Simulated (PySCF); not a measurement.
## Input and output

[Pm(H2O)2]3+ (singlet in the valence; each metal's 4f electrons, 4 of them, lie in its core potential, out of spins and levels). PySCF 2.14.0, RKS PBE0, Pm lcecp-1-SVP with ECP50, O def2-SVP, H def2-SVP; non-relativistic Hamiltonian with scalar-relativistic core potentials where named; density fitting; no spin-orbit coupling. The geometry is an unrelaxed template.

```python
mol = gto.M(atom='''
Pm     0.00000     0.00000     0.00000
O      0.00000     0.00000     2.51000
H      0.54450     0.54450     3.10000
H     -0.54450    -0.54450     3.10000
O      0.00000     0.00000    -2.51000
H      0.54450    -0.54450    -3.10000
H     -0.54450     0.54450    -3.10000''',
    basis={'Pm': 'lcecp-1-SVP', 'O': 'def2-SVP', 'H': 'def2-SVP'},
    ecp={'Pm': 'lcecp-1-SVP'},
    charge=3, spin=0)
mf = dft.RKS(mol, xc='PBE0')
mf.grids.atom_grid = (50, 194)  # f atoms: unpruned, at least (60, 302)
mf = mf.density_fit()  # fitting sets: Pm AutoAux, O def2-universal-JKFIT, H def2-universal-JKFIT
mf.conv_tol = 1e-08; mf.max_cycle = 55
mf.kernel(dm0)  # dm0: free metal ions and neutral atoms
```

Run from Python with OMP_NUM_THREADS=2; the lines above give its settings. Where DIIS fails, smearing, a level shift and second-order steps follow.
It took 2.7 s on 2 threads of Arm Neoverse V1, on a shared host, peak memory 0.48 GiB.

(1) Where do the frontier levels lie, over both spins?

(2) What are the Mulliken charges and spins?

An lcecp potential fixes the number of 4f electrons, so in runs with it no electron can move into or out of that shell.

Results:

(1) HOMO -25.07 eV, LUMO -19.08 eV. The 4f levels lie in the core potential and are missing.

(2) 
```tsv
atom	charge (e)	spin (e)
Pm1	2.369	0.000
O2	-0.319	0.000
H3	0.317	0.000
H4	0.317	0.000
O5	-0.319	0.000
H6	0.317	0.000
H7	0.317	0.000
```
The spin of the 4f electrons in the core isn't counted.
